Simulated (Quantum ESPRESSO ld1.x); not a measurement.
All-electron atom: No V in [Rn] 5f11 6f1 (not the ground configuration). All-electron calculation, Dirac Kohn-Sham, BLYP, spin-unpolarised, spherical densities, point nucleus; open shells fill j = l - 1/2 first. Program: ld1.x of Quantum ESPRESSO 7.5.

Normalised radial functions P(r) = r R(r) (large component), r in bohr:

```
   r/bohr * 6s1/2 (the largest magnitude, 1.07, reaches the edge; | marks zero)
0.0007952                             | *
 0.001095                             |  *
 0.001508                             |  *
  0.00206                             |   *
 0.002837                             |   *
 0.003907                             |   *
 0.005381                             |   *
  0.00741                             |  *
   0.0102                             |*
  0.01405                            *|
  0.01935                         *   |
  0.02644                       *     |
  0.03641                        *    |
  0.05014                            *|
  0.06905                             |    *
  0.09509                             |       *
   0.1309                             | *
   0.1803                    *        |
   0.2483                    *        |
   0.3393                             |      *
   0.4672                             |               *
   0.6434                            *|
   0.8861     *                       |
     1.22  *                          |
     1.68              *              |
    2.314                         *   |
    3.187                            *|
    4.354                             *
    5.996                             *
    8.257                             *
    11.37                             *
```

6s1/2: eigenvalue -118.80 eV, 5 radial nodes at r = 0.0125, 0.0532, 0.138, 0.300, 0.636 bohr, <r> = 1.17 bohr, 90 % of the charge inside 1.65 bohr.

The run behind this took 0.87 s (wall time) on one thread (processor not recorded).
